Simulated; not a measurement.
Gas-phase electronic energies from the program, PBE0-D4/def2-TZVP geometries. CBS: MP2 limit from def2 TZ/QZ plus the TZ coupled-cluster correction, frozen cores. For Ga outer-core shells are correlated without core-valence functions, which leaves a few kJ/mol of doubt a bond. Scalar relativity is left out up to krypton. One conformer a species, not always the lowest.

Reaction (substitution at a C–C bond): `CC(C)N` + `C[NH][Ga]([Cl])[Cl]` → `C[N](C)[Ga]([Cl])[Cl]` + `CCN`

```tsv
species	CCSD(T)/CBS(def2) energy (Eh)
`CC(C)N`	-174.28253
`C[NH][Ga]([Cl])[Cl]`	-2938.78787
`C[N](C)[Ga]([Cl])[Cl]`	-2978.03927
`CCN`	-135.01652
```

Question: Work out ΔE.

Answer: ΔE = (-2978.03927) + (-135.01652) − (-174.28253) − (-2938.78787) = 0.01461 Eh = +9.2 kcal/mol.

Largest T1 diagnostic among the species: 0.012.

Leaving LDA and LC-ωPBE aside and taking each functional with its dispersion term where it has one, the values, not all of them listed here, spread over 2.2 kcal/mol, from BLYP-D4 to ωB97M-V. From PBE to PBE0 (25 % exact exchange), in def2-TZVPP and without D4, ΔE moves by +0.8 kcal/mol.

Wall times of runs on species here (9 to 13 atoms): BLYP-D4/def2-TZVPP single point (4 runs), 0.95 to 2 s each; PBE0-D4/def2-TZVP vibrational analysis (4 runs), 47 s to 2.5 min each. They ran on 2 to 4 threads of AMD EPYC 9R45 or Arm Neoverse V2 (where recorded). Some hosts were shared, and the program was a development build.
